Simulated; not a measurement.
Mc, 115 electrons, occupied as [Rn] 5f14 6d10 7s2 7p3 (a chosen configuration; the ground configuration is not known). Method: scalar-relativistic Kohn-Sham, r2SCAN, spin-polarised, spherical densities, finite nucleus; open shells are filled with parallel spins first (spin-orbit coupling, left out, can overturn this in heavy ions); meta-GGA in the generalised Kohn-Sham scheme; Fermi nuclear charge, rms radius 6.1 fm (estimated from 0.836 A^(1/3) + 0.57 fm); computed with a radial shooting solver on a logarithmic mesh with Libxc functionals.

X-ray form factor f0, the Fourier transform of the density (f0(0) = 115):

sin(theta)/lambda (1/angstrom),f0 (electrons)
0.05,113.352
0.1,109.192
0.15,103.921
0.2,98.424
0.25,93.054
0.3,87.949
0.4,78.753
0.5,70.954
0.6,64.369
0.8,53.923
1,46.088
1.25,38.905
1.5,33.669
2,25.935

Cost: the run behind this took 0.31 s (wall time) on one thread (processor not recorded).
